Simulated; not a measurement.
The gradient vanishes at this geometry of ClH3In (charge -1), reached from a start meant as [InH3Cl]−, here in pieces H3In + Cl.

```xyz
5

In     0.0000     0.4038     0.0000
H      1.6559    -0.0073     0.0000
H      0.0000     2.2194     0.0000
H     -1.6559    -0.0073     0.0000
Cl     0.0000    -2.6088     0.0000
```
Charge -1, spin multiplicity 1.

Task: Minimum or saddle, according to frozen-core MP2/def2-TZVPD with def2 ECPs, restricted?

Result: First-order saddle, 478i cm⁻¹. Harmonic wavenumbers (cm⁻¹): 478i, 71, 373, 613, 683, 752 (the lowest ones). The lowest imaginary mode moves mainly H3, H2, H4. Stepping along it and relaxing lowers the energy by 37.6 kcal/mol: it rearranges (formed In1–Cl5), and the centre is tetrahedral, SMILES [Cl][InH3-], and the point group is then C3v (minimum). At the first point: Which piece holds the charge is not read from the run.
